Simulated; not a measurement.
Consider the formal exchange of groups at the Se–Si bond: `[SeH][SiH2][SeH]` + `[SiH3]B1CN1` → `[SiH3]B1NC1[SeH]` + `[SiH3][SeH]`.

Isolated molecules relaxed with PBE0-D4/def2-TZVP; ΔE leaves out vibrations. CCSD(T)/CBS is the MP2 limit (def2-TZVPP, def2-QZVPP) plus CCSD(T) − MP2 in def2-TZVPP, frozen cores. Functionals use def2-TZVPP. For Se outer-core shells are correlated without core-valence functions, which leaves a few kJ/mol of doubt a bond. Scalar relativity is left out up to krypton. Each species was taken in one conformer, which may not be the lowest.

```
          level  ΔE (kJ/mol)
         PBE-D4         96.3
         B97M-V         98.0
        ωB97X-V         96.4
        ωB97M-V         98.5
         B2PLYP         95.9
         r2SCAN         99.6
CCSD/def2-TZVPP         94.7
 MP2/def2-QZVPP         98.6
```

(1) What does CCSD(T)/CBS give? (An estimate is asked.)

(2) What do rigid-rotor, harmonic-oscillator terms from PBE0-D4/def2-TZVP frequencies (298.15 K, 1 bar) make of the CCSD(T)/CBS value? (Best estimate.)

Largest T1 diagnostic among the species: 0.014.

Answers

(1) The program gave: +98.7 kJ/mol. The listed levels differ from it by -2.4, -0.7, -2.3, -0.2, -2.8, 0.9, -4.0, -0.1 kJ/mol.

(2) The calculation gave: ΔZPE = -8.1 kJ/mol, ΔH = +90.8 kJ/mol, ΔS = 6 J/(mol·K), ΔG = +89.1 kJ/mol.

In def2-TZVPP, CCSD(T) changes the Hartree–Fock value by −7.5 kJ/mol (the triples alone add −1.7 kJ/mol) and MP2 changes it by −5.1 kJ/mol. At CCSD(T), def2-SVP lies −6.6 kJ/mol from the extrapolated value and def2-TZVPP −5.8 kJ/mol.

CCSD(T)/CBS has its own doubt, a few kJ/mol and more with outer-core shells, so smaller differences from it don't rank the levels.

Wall-clock times of runs on species here (6 to 11 atoms): PBE-D4/def2-TZVPP single point (4 runs), 1.1 to 3.2 s each; wB97X-V/def2-TZVPP single point (4 runs), 3.6 to 10 s each; MP2/def2-QZVPP single point (4 runs), 7.5 to 25 s each; PBE0-D4/def2-TZVP vibrational analysis (4 runs), 33 s to 2.4 min each. They ran on 2 to 4 threads of Arm Neoverse V1 or Arm Neoverse V2 (where recorded). Some hosts were shared, so the times are rough. The program was a development build.
